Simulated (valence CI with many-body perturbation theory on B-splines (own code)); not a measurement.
Level structure of Cn L

Calculated by valence CI with perturbative core correlation (CI+MBPT): three valence electrons over a frozen Dirac-Fock core [Kr] 4d10 4f14, a basis of 11 s, 11 p, 10 d, 8 f, 5 g, 2 h functions for each j, with the one-electron correlation potential Σ1 (screened to all orders), the two-electron term Σ2, the three-electron term Σ3, Breit, model QED; selected single and double excitations, second order for the rest, scaled by the run's own slope (own B-spline code, finite nucleus).

No measured spectrum was set against this ion. As an estimate, large intervals hold to a few tenths of a per cent, small ones and those within an open d or f shell to about a per cent. The list stops below the first excitations out of the core. The start configuration was taken from a lighter ion of the sequence.

Levels 1 to 5 of 5, with energies above the lowest level, (5s^2 5p1/2) J=1/2. "Leading %" is the weight of the configuration and term that name the level; weights of strongly mixed levels are sums over their largest components and can fall short. In the jj column 3d3/2^4 stands for four electrons in 3d with j = 3/2.

```tsv
No.	Configuration	Term	J	E (eV)	Leading %	g	Leading jj	Second component
1	5s2.5p	2P°	1/2	0.00	100	0.658	5s^2 5p1/2 (100 %)	
2	5s.5p2	4P	1/2	113.16	48	2.054	5s 5p1/2^2 (100 %)	32 % 5s.5p2 2S
3	5s2.5p	2P°	3/2	274.73	100	1.329	5s^2 5p3/2 (100 %)	
4	5s.5p2	4P	3/2	375.32	88	1.624	5s 5p1/2 5p3/2 (100 %)	10 % 5s.5p2 2D
5	5s.5p2	2D	5/2	383.18	64	1.336	5s 5p1/2 5p3/2 (99 %)	36 % 5s.5p2 4P
```

The ionisation energy to 5s2 1S_0 of the next ion comes out as 2356.5 eV. All 5 levels together are meant to be complete up to 388.29 eV.

Time and hardware: the run behind this took 71 s on one thread of Arm Neoverse V2. The host was shared with other jobs, which can slow a run.
